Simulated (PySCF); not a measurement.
Isomers of C7H11NOSi.

All values: PBE0/pcSseg-1 (PySCF) at GFN2-xTB geometries, gas phase, one conformer each.

Question: Rank by the lowest IAO charge on any atom, lowest value first.
A. `[CH3:1][CH2:2][CH2:3]/[CH:4]=[CH:5]\[Si@@H:6]([C:7]#[N:8])[CH:9]=[O:10]` with C1–C2–C3–C4 64°, C2–C3–C4–C5 -126°, C4–C5–Si6–C7 53°, C5–Si6–C9–O10 13°
B. `[CH2:1]=[CH:2][CH:3]([CH:4]=[CH2:5])[C@@H:6]([C:7]#[N:8])[O:9][SiH3:10]` with C1–C2–C3–C4 125°, C2–C3–C4–C5 -125°, C2–C3–C6–C7 -60°, C3–C6–O9–Si10 71°
C. `[CH3:1][CH2:2][C:3]1=[CH:4][C:5]([NH:6][CH:7]=[O:8])=[CH:9][SiH2:10]1` with C1–C2–C3–C4 0°, C4–C5–N6–C7 0°, C5–N6–C7–O8 0°
D. `[CH2:1]=[C:2]1[CH2:3][C@:4]([C:5]#[N:6])([O:7][CH2:8][CH3:9])[SiH2:10]1` with C3–C4–O7–C8 -179°, C4–O7–C8–C9 172°
E. `[NH2:1][CH2:2][c:3]1[cH:4][cH:5][cH:6][c:7]([O:8][SiH3:9])[cH:10]1` with H–N1–C2–C3 59° and -59°, N1–C2–C3–C4 -88°, C6–C7–O8–Si9 -1°
F. `[CH2:1]=[C:2]([C:3]#[C:4][SiH2:5][CH3:6])[NH:7][C:8]([CH3:9])=[O:10]` with C1–C2–N7–C8 0°, C2–N7–C8–C9 180°

Answer: F (-0.715 e), B (-0.625 e), E (-0.587 e), C (-0.519 e), A (-0.462 e), D (-0.422 e).

Question: Rank by the highest IAO charge on any atom, highest value first.
A. `[CH3:1]/[N:2]=[CH:3]/[c:4]1[cH:5][cH:6][c:7]([SiH2:8][CH3:9])[o:10]1` with N2–C3–C4–C5 2°, C6–C7–Si8–C9 4°
B. `[CH2:1]=[CH:2][CH:3]([CH:4]=[CH2:5])[C@@H:6]([C:7]#[N:8])[O:9][SiH3:10]` with C1–C2–C3–C4 125°, C2–C3–C4–C5 -125°, C2–C3–C6–C7 -60°, C3–C6–O9–Si10 71°
C. `[CH2:1]=[CH:2][C@@:3]1([C:4]#[N:5])[CH2:6][CH2:7][SiH2:8][O:9][CH2:10]1` with C1–C2–C3–C4 121°, C2–C3–C6–C7 59°, C3–C6–C7–Si8 55°, C6–C7–Si8–O9 -36°, C7–Si8–O9–C10 33°
D. `[CH2:1]=[C:2]1[CH2:3][C@:4]([C:5]#[N:6])([O:7][CH2:8][CH3:9])[SiH2:10]1` with C3–C4–O7–C8 -179°, C4–O7–C8–C9 172°
E. `[CH2:1]=[CH:2][c:3]1[cH:4][n:5][c:6]([CH2:7][CH2:8][SiH3:9])[o:10]1` with C1–C2–C3–C4 178°, N5–C6–C7–C8 -118°, C6–C7–C8–Si9 -58°
F. `[CH3:1][CH2:2][CH2:3]/[CH:4]=[CH:5]\[Si@@H:6]([C:7]#[N:8])[CH:9]=[O:10]` with C1–C2–C3–C4 64°, C2–C3–C4–C5 -126°, C4–C5–Si6–C7 53°, C5–Si6–C9–O10 13°

Answer: C (+1.002 e), B (+0.870 e), F (+0.833 e), A (+0.778 e), D (+0.712 e), E (+0.594 e).

Question: Rank by the highest Hirshfeld charge on any atom, lowest value first.
A. `[CH2:1]=[CH:2][c:3]1[cH:4][n:5][c:6]([CH2:7][CH2:8][SiH3:9])[o:10]1` with C1–C2–C3–C4 178°, N5–C6–C7–C8 -118°, C6–C7–C8–Si9 -58°
B. `[CH3:1][CH2:2][C:3]1=[CH:4][C:5]([NH:6][CH:7]=[O:8])=[CH:9][SiH2:10]1` with C1–C2–C3–C4 0°, C4–C5–N6–C7 0°, C5–N6–C7–O8 0°
C. `[NH2:1][CH2:2][c:3]1[cH:4][cH:5][cH:6][c:7]([O:8][SiH3:9])[cH:10]1` with H–N1–C2–C3 59° and -59°, N1–C2–C3–C4 -88°, C6–C7–O8–Si9 -1°
D. `[CH2:1]=[C:2]1[CH2:3][C@:4]([C:5]#[N:6])([O:7][CH2:8][CH3:9])[SiH2:10]1` with C3–C4–O7–C8 -179°, C4–O7–C8–C9 172°
E. `[CH2:1]=[C:2]([C:3]#[C:4][SiH2:5][CH3:6])[NH:7][C:8]([CH3:9])=[O:10]` with C1–C2–N7–C8 0°, C2–N7–C8–C9 180°
F. `[CH2:1]=[CH:2][C@@:3]1([C:4]#[N:5])[CH2:6][CH2:7][SiH2:8][O:9][CH2:10]1` with C1–C2–C3–C4 121°, C2–C3–C6–C7 59°, C3–C6–C7–Si8 55°, C6–C7–Si8–O9 -36°, C7–Si8–O9–C10 33°

Answer: A (+0.292 e), B (+0.326 e), D (+0.344 e), E (+0.365 e), C (+0.391 e), F (+0.404 e).

All values together:

```csv
SMILES,μ (D),HOMO (eV),LUMO (eV),lowest IAO charge (e),highest IAO charge (e),lowest Hirshfeld charge (e),highest Hirshfeld charge (e)
C=C[C@@]1(C#N)CC[SiH2]OC1,3.60,-7.98,-0.40,-0.642 (O),+1.002 (Si),-0.226 (N),+0.404 (Si)
C=CCCc1cnoc1[SiH3],3.32,-7.36,-0.71,-0.312 (C),+0.611 (Si),-0.117 (N),+0.319 (Si)
CCC1=CC(NC=O)=C[SiH2]1,2.66,-6.22,-1.42,-0.519 (C),+0.745 (Si),-0.255 (O),+0.326 (Si)
C=CC(C=C)[C@@H](C#N)O[SiH3],4.18,-7.86,-0.51,-0.625 (O),+0.870 (Si),-0.209 (O),+0.388 (Si)
C/N=C/c1ccc([SiH2]C)o1,0.67,-6.37,-1.24,-0.719 (C),+0.778 (Si),-0.208 (C),+0.341 (Si)
C=C1C[C@](C#N)(OCC)[SiH2]1,3.47,-7.42,-1.03,-0.422 (C),+0.712 (Si),-0.226 (N),+0.344 (Si)
CCC/C=C\[Si@@H](C#N)C=O,2.93,-7.43,-2.01,-0.462 (C),+0.833 (Si),-0.193 (O),+0.394 (Si)
C=Cc1cnc(CC[SiH3])o1,0.75,-6.46,-1.13,-0.533 (C),+0.594 (Si),-0.203 (N),+0.292 (Si)
CC(=O)[C@@H]1C[C@]1([SiH3])CC#N,4.14,-7.53,-0.85,-0.474 (C),+0.603 (Si),-0.229 (N),+0.318 (Si)
NCc1cccc(O[SiH3])c1,1.90,-6.60,-0.31,-0.587 (O),+0.868 (Si),-0.243 (N),+0.391 (Si)
C=C(C#C[SiH2]C)NC(C)=O,3.31,-6.70,-1.07,-0.715 (C),+0.792 (Si),-0.256 (O),+0.365 (Si)
```

Conformers: `[CH2:1]=[CH:2][C@@:3]1([C:4]#[N:5])[CH2:6][CH2:7][SiH2:8][O:9][CH2:10]1` with C1–C2–C3–C4 121°, C2–C3–C6–C7 59°, C3–C6–C7–Si8 55°, C6–C7–Si8–O9 -36°, C7–Si8–O9–C10 33°; `[CH2:1]=[CH:2][CH2:3][CH2:4][c:5]1[cH:6][n:7][o:8][c:9]1[SiH3:10]` with C1–C2–C3–C4 116°, C2–C3–C4–C5 -63°, C3–C4–C5–C6 -83°; `[CH3:1][CH2:2][C:3]1=[CH:4][C:5]([NH:6][CH:7]=[O:8])=[CH:9][SiH2:10]1` with C1–C2–C3–C4 0°, C4–C5–N6–C7 0°, C5–N6–C7–O8 0°; `[CH2:1]=[CH:2][CH:3]([CH:4]=[CH2:5])[C@@H:6]([C:7]#[N:8])[O:9][SiH3:10]` with C1–C2–C3–C4 125°, C2–C3–C4–C5 -125°, C2–C3–C6–C7 -60°, C3–C6–O9–Si10 71°; `[CH3:1]/[N:2]=[CH:3]/[c:4]1[cH:5][cH:6][c:7]([SiH2:8][CH3:9])[o:10]1` with N2–C3–C4–C5 2°, C6–C7–Si8–C9 4°; `[CH2:1]=[C:2]1[CH2:3][C@:4]([C:5]#[N:6])([O:7][CH2:8][CH3:9])[SiH2:10]1` with C3–C4–O7–C8 -179°, C4–O7–C8–C9 172°; `[CH3:1][CH2:2][CH2:3]/[CH:4]=[CH:5]\[Si@@H:6]([C:7]#[N:8])[CH:9]=[O:10]` with C1–C2–C3–C4 64°, C2–C3–C4–C5 -126°, C4–C5–Si6–C7 53°, C5–Si6–C9–O10 13°; `[CH2:1]=[CH:2][c:3]1[cH:4][n:5][c:6]([CH2:7][CH2:8][SiH3:9])[o:10]1` with C1–C2–C3–C4 178°, N5–C6–C7–C8 -118°, C6–C7–C8–Si9 -58°; `[CH3:1][C:2](=[O:3])[C@@H:4]1[CH2:5][C@:6]1([SiH3:7])[CH2:8][C:9]#[N:10]` with C1–C2–C4–C5 -163°, C5–C6–C8–C9 -142°; `[NH2:1][CH2:2][c:3]1[cH:4][cH:5][cH:6][c:7]([O:8][SiH3:9])[cH:10]1` with H–N1–C2–C3 59° and -59°, N1–C2–C3–C4 -88°, C6–C7–O8–Si9 -1°; `[CH2:1]=[C:2]([C:3]#[C:4][SiH2:5][CH3:6])[NH:7][C:8]([CH3:9])=[O:10]` with C1–C2–N7–C8 0°, C2–N7–C8–C9 180°.

Time and hardware: 11 timed runs behind this (PBE0/pcSseg-1 NMR shielding; inputs of 21 atoms) needed 40 s to 4 min of wall time each (median 97 s), on one thread of various Arm Neoverse and Intel Xeon processors. The hosts were shared with other jobs, which can slow a run.
